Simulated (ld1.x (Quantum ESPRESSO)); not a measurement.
The numbers below are computed, except where a source is named.
# Hardness and transferability of assorted potentials

Generated with ld1.x 7.5 (TM, RRKJ, ultrasoft, PAW), atompaw 4.2 or ONCVPSP 4.0.1. The cutoff is in Ry: for ld1.x and atompaw files where the sum of valence levels is converged to 10 mRy in a Bessel basis, for ONCV files where the hardest occupied wave has 1 mHa per electron of residual kinetic energy. The error is the largest all-electron minus pseudo excitation energy over each file’s own four to seven test configurations (ionisations up to +4, promotions, holes and added fractions of an electron), all of which were solved. The labels leave out finer settings (local radius, basis sizes, second energies), which also bear on the numbers. Spin-polarised tests are not counted. The rows are a selection from randomly drawn settings: files with unsolved tests, undetermined cutoffs or missed reference levels are left out.

A true bound ghost makes a file unfit for plane-wave use even where its test errors are small: the radial tests pick states by their node count and pass the ghost by.

```csv
element,potential,cutoff (Ry),largest error (meV),bound ghosts
S,"TM, LDA (PZ), scalar-relativistic, rc 1.40/1.45/1.20 (spd), local s, core correction no, reference 3s2 3p3",40,+295,none
Cr,"PAW, PBE, scalar-relativistic, rc 1.45/1.40/2.00 (spd), local smoothed, core correction yes, reference 3s2 3p6 3d5 4s1 4p0",45,-67,none
Cr,"PAW, PBE, scalar-relativistic, rc 1.50/2.10/1.35 (spd), local smoothed, core correction yes, reference 3s2 3p6 3d5 4s0.5 4p0.5",55,-25,none
Co,"TM semilocal, PBE, scalar-relativistic, rc 2.20/2.65/0.90 (spd), local p, core correction yes, reference 3d8 4s1 4p0",230,-686,none
Br,"TM, PBE, scalar-relativistic, rc 1.50/1.80 (sp), local s, core correction yes, reference 4s2 4p5",45,-51,p
Hf,"TM semilocal, PBE, scalar-relativistic, rc 2.20/1.20/2.15 (spd), local d, core correction yes, reference 5p6 5d2 6s2 6p0",100,-62,none
Ir,"PAW, LDA (PZ), scalar-relativistic, rc 2.75/3.60/1.40 (spd), local smoothed, core correction yes, reference 5d7.5 6s1.5 6p0",50,-164,none
At,"TM, PBE, scalar-relativistic, rc 1.50/1.65/1.90 (spd), local smoothed, core correction no, reference 5d10 6s2 6p4",70,-454,"s, p"
```

**Question.** Fill in the row for Fe: TM, PBE, scalar-relativistic, rc 2.20/0.85/0.95 (spd), local smoothed, core correction no, reference 3p6 3d6 4s1.75 4p0.

**Answer.** cutoff 230 Ry, largest error +240 meV, bound ghosts: s.

Run times: 9 timed runs behind this needed 0.89 to 2.4 s of wall time each (median 1.5 s), on one thread (processor not recorded).
